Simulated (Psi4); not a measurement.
Input for Psi4:
```
memory 2 GB

molecule mol {
0 2
C    -0.982806   -0.640317    0.009182
C     0.008928    0.456806    0.003562
H    -0.514694   -1.629554   -0.005653
H    -1.602347   -0.538696    0.898221
H    -1.628027   -0.524487   -0.859623
O     1.198543    0.474226   -0.013676
}

set {
  basis def2-svp
  reference uhf
  puream true
}

energy('ccsd(t)')
print_variables()
```

**Question.** What does this run give for the total energy, number of basis functions, MP2 correlation energy?

**Answer.** 
The total energy comes out as -152.6600 Eh. The number of basis functions comes out as 57 and the MP2 correlation energy comes out as -0.4415 Eh.

These values belong to the state on which the SCF converged, which isn't shown to be the lowest.

**Question.** Roughly what does it cost on one core?

**Answer.** about 26 core-seconds (a rough figure).
